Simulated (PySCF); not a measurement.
Nuclear repulsion and electron count by hand

System: H2Zn, singlet, at a GFN2-xTB geometry (such geometries of metal compounds can be far from the true shape). Level: WB97X/6-31G** in PySCF. Sums are taken with unrounded values, so a last digit can differ.

Coordinates (Å):

```
atom        x        y         z
----  -------  -------  --------
Zn1   0.00000  0.00000   0.00000
H2    0.00000  0.00000  -1.49926
H3    0.00000  0.00000   1.49926
```

Task: Work out the nuclear repulsion energy and the numbers of alpha and beta electrons.

Result: In atomic units each pair adds Z_i Z_j / r_ij, with r in bohr (1 bohr = 0.529177 Å).
| pair | r (Å) | r (bohr) | Z_i Z_j | term (Eh) |
|---|---|---|---|---|
| Zn1-H2 | 1.4993 | 2.8332 | 30 | 10.5888 |
| Zn1-H3 | 1.4993 | 2.8332 | 30 | 10.5888 |
| H2-H3 | 2.9985 | 5.6664 | 1 | 0.1765 |
The sum is 21.3541 Eh; PySCF gives 21.3541 Eh. The atomic numbers add up to 32, so at charge +0 there are 32 electrons; multiplicity 1 means 0 unpaired, so 16 alpha and 16 beta.
